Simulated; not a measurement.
Input for the program:
Input:
```yaml
crystal:
  periodic: [false, false, false]
  atoms:
    - {symbol: Ge, position_ang: [0.00000000, 0.00000000, 0.00000000]}
basis:
  gaussian:
    orbitals: def2-SVP
hamiltonian:
  xc: hf
total_charge: 2
magnetization: {spin_polarized: true, initial_magnetization: 2}
```

**Question.** Estimate the number of basis functions that HF/def2-SVP returns for this input.

**Answer.** 32

**Question.** Estimate the <S^2> that HF/def2-SVP returns for this input.

**Answer.** 2.001. The input sets a triplet, 4s¹4p¹, which is an excited state of Ge²⁺; the ground state is the closed-shell singlet 4s².
